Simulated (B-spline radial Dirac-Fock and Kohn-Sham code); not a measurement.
Radiative decay of the 3d5/2 hole in Bk⁶⁺

System: berkelium as Bk⁶⁺ in the configuration 1s2 2s2 2p6 3s2 3p6 3d10 4s2 4p6 4d10 4f14 5s2 5p6 5d10 5f5 6s2 6p6.

Input of the calculation (task.json; shells as n, l, electrons):

```json
{"items": [{
  "Z": 97,
  "q": 6,
  "cfg": [[1, 0, 2], [2, 0, 2], [2, 1, 6], [3, 0, 2], [3, 1, 6], [3, 2, 10], [4, 0, 2], [4, 1, 6], [4, 2, 10], [4, 3, 14], [5, 0, 2], [5, 1, 6], [5, 2, 10], [5, 3, 5], [6, 0, 2], [6, 1, 6]],
  "A": 247,
  "rrms": 5.8153,
  "do": ["binding", "quiet", "decay"],
  "holes": ["K", "L1", "L2", "L3", "M1", "M2", "M3", "M4", "M5", "N1", "N2", "N3", "N4", "N5", "N6", "N7"]
}]}
```

Launch: `python xray_run.py task.json out`

The computed values come from a radial B-spline solver: one-electron (LDA, Dirac) transition rates at Dirac-Fock energies.

```
       line  multipole  energy (eV)  width (meV)  share (%)
Mζ1 (M5-N3)         E1       2875.6         6.13       2.61
Mα2 (M5-N6)         E1       3617.6         10.5       4.49
Mα1 (M5-N7)         E1       3632.5          207       87.9
      M5-O3         E1       3883.0         1.51      0.641
      M5-P3         E1       4130.7        0.316      0.134
      M5-O6         E1       4136.8        0.472      0.201
      M5-O7         E1       4138.6         9.30       3.96
```

The listed lines hold 100.0 % of the radiative rate. The radiative width is 0.235 eV in the length form and 0.236 eV in the velocity form; the two differ because the transition energies are not eigenvalue differences of the potential that gave the orbitals.
